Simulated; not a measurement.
Relaxation of Ga2H2O2 (drawn as [O]=[Ga][GaH][OH]; pre-relaxed with PBE/def2-TZVP). Method: frozen-core MP2/def2-TZVP, restricted.

Input:
```yaml
crystal:
  periodic: [false, false, false]
  atoms:
    - { symbol: Ga, position_ang: [1.752328, 0.03439, 0.000889] }
    - { symbol: Ga, position_ang: [-0.632093, 0.63214, -0.030428] }
    - { symbol: O, position_ang: [-1.817329, -0.724526, 0.031119] }
    - { symbol: O, position_ang: [3.365763, -0.400752, 0.023838] }
    - { symbol: H, position_ang: [-1.257909, 2.064792, -0.098035] }
    - { symbol: H, position_ang: [-1.41076, -1.606144, 0.072617] }
basis:
  gaussian: { orbitals: def2-TZVP }
correlation:
  method: mp2
scf:
  omitted_lower_state_checks: [cluster_reference, increment]
magnetization:
  spin_polarized: false
relax:
  f_tol: 0.004
  max_steps: 150
  escape_saddle: false
```

Output:

```
[...]
mean field -108776.00519950 eV, -3997.4444600572 hartree, gradient 2.0e-6 eV, S^2 0.000000; 1 other end points of the search recorded, 0 dependent functions left out
20 core orbitals not correlated
reference -108776.00519950 eV, -3997.4444600572 hartree; 20, 20 occupied and 130, 130 virtual orbitals, 1226 factors
densities: 0.70 GiB planned
second order -25.64226422 eV of doubles, -0.00000000 eV of singles
the calculation of the forces begins
relax step   1: F+E_penalty+E_count = -108801.64746372 eV  Δ(F+E_penalty+E_count) = +0.000e0 eV  max|allowed force component| = 4.810e-1 eV/Å  Δτ_max = 0.0000 Å  (82 SCF iters, accepted)
these checks for a lower state are left out or cut short: starts, cluster_reference, orbital_swaps, neighbouring_geometries, increment
integrals: 0.22 GiB planned
1226 factors; integrals over basis functions are off by at most 2.9e-4 eV
mean field: 0.87 GiB planned
mean field evaluation 32: about -108776.0072 eV, gradient 1.7e-5 eV
mean field -108776.00718366 eV, -3997.4445329738 hartree, gradient 1.4e-6 eV, S^2 0.000000; 0 other end points of the search recorded, 0 dependent functions left out
20 core orbitals not correlated
reference -108776.00718366 eV, -3997.4445329738 hartree; 20, 20 occupied and 130, 130 virtual orbitals, 1226 factors
densities: 0.70 GiB planned
second order -25.65298878 eV of doubles, -0.00000000 eV of singles
the calculation of the forces begins
relax step   2: F+E_penalty+E_count = -108801.66017244 eV  Δ(F+E_penalty+E_count) = -1.271e-2 eV  max|allowed force component| = 2.255e-1 eV/Å  Δτ_max = 0.0301 Å  (71 SCF iters, accepted)
these checks for a lower state are left out or cut short: starts, cluster_reference, orbital_swaps, neighbouring_geometries, increment
integrals: 0.22 GiB planned
1226 factors; integrals over basis functions are off by at most 3.0e-4 eV
mean field: 0.87 GiB planned
mean field -108776.02082169 eV, -3997.4450341620 hartree, gradient 1.4e-6 eV, S^2 0.000000; 0 other end points of the search recorded, 0 dependent functions left out
20 core orbitals not correlated
reference -108776.02082169 eV, -3997.4450341620 hartree; 20, 20 occupied and 130, 130 virtual orbitals, 1226 factors
densities: 0.70 GiB planned
second order -25.64098108 eV of doubles, -0.00000000 eV of singles
the calculation of the forces begins
relax step   3: F+E_penalty+E_count = -108801.66180277 eV  Δ(F+E_penalty+E_count) = -1.630e-3 eV  max|allowed force component| = 4.387e-2 eV/Å  Δτ_max = 0.0130 Å  (70 SCF iters, accepted)
these checks for a lower state are left out or cut short: starts, cluster_reference, orbital_swaps, neighbouring_geometries, increment
integrals: 0.22 GiB planned
1226 factors; integrals over basis functions are off by at most 3.0e-4 eV
mean field: 0.87 GiB planned
mean field -108776.02407439 eV, -3997.4451536967 hartree, gradient 1.4e-6 eV, S^2 0.000000; 0 other end points of the search recorded, 0 dependent functions left out
20 core orbitals not correlated
reference -108776.02407439 eV, -3997.4451536967 hartree; 20, 20 occupied and 130, 130 virtual orbitals, 1226 factors
densities: 0.70 GiB planned
second order -25.63795414 eV of doubles, -0.00000000 eV of singles
the calculation of the forces begins
relax step   4: F+E_penalty+E_count = -108801.66202854 eV  Δ(F+E_penalty+E_count) = -2.258e-4 eV  max|allowed force component| = 2.435e-2 eV/Å  Δτ_max = 0.0083 Å  (72 SCF iters, accepted)
these checks for a lower state are left out or cut short: starts, cluster_reference, orbital_swaps, neighbouring_geometries, increment
integrals: 0.22 GiB planned
1226 factors; integrals over basis functions are off by at most 3.0e-4 eV
mean field: 0.87 GiB planned
mean field evaluation 64: about -108775.8102 eV, gradient 6.2e-3 eV
mean field -108776.02667281 eV, -3997.4452491869 hartree, gradient 1.4e-6 eV, S^2 0.000000; 0 other end points of the search recorded, 0 dependent functions left out
20 core orbitals not correlated
reference -108776.02667281 eV, -3997.4452491869 hartree; 20, 20 occupied and 130, 130 virtual orbitals, 1226 factors
densities: 0.70 GiB planned
second order -25.63543177 eV of doubles, -0.00000000 eV of singles
the calculation of the forces begins
relax step   5: F+E_penalty+E_count = -108801.66210459 eV  Δ(F+E_penalty+E_count) = -7.605e-5 eV  max|allowed force component| = 4.363e-2 eV/Å  Δτ_max = 0.0063 Å  (72 SCF iters, accepted)
these checks for a lower state are left out or cut short: starts, cluster_reference, orbital_swaps, neighbouring_geometries, increment
integrals: 0.22 GiB planned
1226 factors; integrals over basis functions are off by at most 3.0e-4 eV
mean field: 0.87 GiB planned
mean field -108776.02641516 eV, -3997.4452397182 hartree, gradient 1.4e-6 eV, S^2 0.000000; 0 other end points of the search recorded, 0 dependent functions left out
20 core orbitals not correlated
reference -108776.02641516 eV, -3997.4452397182 hartree; 20, 20 occupied and 130, 130 virtual orbitals, 1226 factors
densities: 0.70 GiB planned
second order -25.63574288 eV of doubles, -0.00000000 eV of singles
the calculation of the forces begins
relax step   6: F+E_penalty+E_count = -108801.66215804 eV  Δ(F+E_penalty+E_count) = -5.345e-5 eV  max|allowed force component| = 6.159e-3 eV/Å  Δτ_max = 0.0070 Å  (71 SCF iters, accepted)
these checks for a lower state are left out or cut short: starts, cluster_reference, orbital_swaps, neighbouring_geometries, increment
integrals: 0.22 GiB planned
1226 factors; integrals over basis functions are off by at most 3.0e-4 eV
mean field: 0.87 GiB planned
mean field evaluation 96: about -108776.0264 eV, gradient 1.8e-6 eV
mean field -108776.02640419 eV, -3997.4452393152 hartree, gradient 1.4e-6 eV, S^2 0.000000; 0 other end points of the search recorded, 0 dependent functions left out
20 core orbitals not correlated
reference -108776.02640419 eV, -3997.4452393152 hartree; 20, 20 occupied and 130, 130 virtual orbitals, 1226 factors
densities: 0.70 GiB planned
second order -25.63577610 eV of doubles, -0.00000000 eV of singles
the calculation of the forces begins
relax step   7: F+E_penalty+E_count = -108801.66218029 eV  Δ(F+E_penalty+E_count) = -2.225e-5 eV  max|allowed force component| = 2.770e-3 eV/Å  Δτ_max = 0.0040 Å  (72 SCF iters, accepted)
these checks for a lower state are left out or cut short: cluster_reference, increment
integrals: 0.22 GiB planned
1226 factors; integrals over basis functions are off by at most 3.0e-4 eV
mean field: 0.87 GiB planned
mean field evaluation 128: about -108776.0264 eV, gradient 2.1e-6 eV
mean field -108776.02640419 eV, -3997.4452393152 hartree, gradient 1.4e-6 eV, S^2 0.000000; 2 other end points of the search recorded, 0 dependent functions left out
20 core orbitals not correlated
reference -108776.02640419 eV, -3997.4452393152 hartree; 20, 20 occupied and 130, 130 virtual orbitals, 1226 factors
densities: 0.70 GiB planned
second order -25.63577610 eV of doubles, -0.00000000 eV of singles
the calculation of the forces begins
Total energy: -108801.66218029 eV, -3998.3873367103 hartree
Atom 0 at     1.733114     0.039908     0.000397 Å, force     0.000130     0.000259     0.001659 eV/Å
Atom 1 at    -0.627054     0.621239    -0.029423 Å, force     0.000896    -0.001375    -0.002770 eV/Å
Atom 2 at    -1.800239    -0.716363     0.030095 Å, force    -0.000430     0.001011     0.001433 eV/Å
Atom 3 at     3.341040    -0.386085     0.023102 Å, force    -0.000289     0.000073    -0.000552 eV/Å
Atom 4 at    -1.228688     2.042508    -0.096989 Å, force    -0.000466     0.000435     0.000778 eV/Å
Atom 5 at    -1.418173    -1.601307     0.072818 Å, force     0.000158    -0.000404    -0.000549 eV/Å
Dipole moment:    -0.717932     0.167635    -0.008318 e Å
Checks for a lower state left out: cluster_reference, increment
```

Vibrations at the relaxed geometry, end of the output:

```
reference -108776.02652468 eV, -3997.4452437429 hartree; 20, 20 occupied and 130, 130 virtual orbitals, 1227 factors
densities: 0.70 GiB planned
second order -25.63564303 eV of doubles, -0.00000000 eV of singles
the calculation of the forces begins
Total energy: -108801.66216860 eV, -3998.3873362805 hartree
Atom 0 at     1.733114     0.039908     0.000397 Å, force     0.000134     0.000260     0.001659 eV/Å
Atom 1 at    -0.627054     0.621239    -0.029423 Å, force     0.000895    -0.001372    -0.002770 eV/Å
Atom 2 at    -1.800239    -0.716363     0.030095 Å, force    -0.000431     0.001009     0.001433 eV/Å
Atom 3 at     3.341040    -0.386085     0.023102 Å, force    -0.000289     0.000073    -0.000552 eV/Å
Atom 4 at    -1.228688     2.042508    -0.096989 Å, force    -0.000465     0.000434     0.000779 eV/Å
Atom 5 at    -1.418173    -1.601307     0.072818 Å, force     0.000156    -0.000405    -0.000549 eV/Å
Dipole moment:    -0.717932     0.167635    -0.008318 e Å
Vibrations: 86.76 109.68 157.64 239.11 353.03 521.28 603.19 708.90 836.94 930.50 2084.51 3844.78 cm⁻¹, zero-point energy 0.649449 eV
Checks for a lower state left out: cluster_reference, increment
```

Outcome: the intended bonds are there; minimum. Another start of this set ends 189.4 kJ/mol lower at this level ([OH][GaH][O][Ga]; Cs). Bonds are judged by distance (1.2 times the sum of covalent radii, 1.32 for bridging hydrogen, 1.5 where pieces are held stiffly; atoms across a flat four-ring of two O, N, S or halogen bridges, and doubly bridged s-block atoms, are not joined).
